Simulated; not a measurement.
Species: Bk2+. Configuration: [Hg] 5f(up 4.5, down 4.5) 6p(up 3, down 3) (fractional occupations, a model configuration). All-electron calculation, scalar-relativistic Kohn-Sham, r2SCAN, spin-polarised, spherical densities, finite nucleus; meta-GGA in the generalised Kohn-Sham scheme; Fermi nuclear charge, rms radius 5.82 fm (estimated from 0.836 A^(1/3) + 0.57 fm). Program: a radial shooting solver on a logarithmic mesh with Libxc functionals.

X-ray form factor f0, the Fourier transform of the density (f0(0) = 95):

sin(theta)/lambda (1/angstrom)  f0 (electrons)
0.05                                    94.012
0.1                                     91.250
0.15                                    87.221
0.2                                     82.532
0.25                                    77.700
0.3                                     73.068
0.4                                     64.957
0.5                                     58.376
0.6                                     52.932
0.8                                     44.307
1                                       37.804
1.25                                    31.571
1.5                                     26.555
2                                       19.183

The run behind this took 0.42 s of wall time on one thread (processor not recorded).
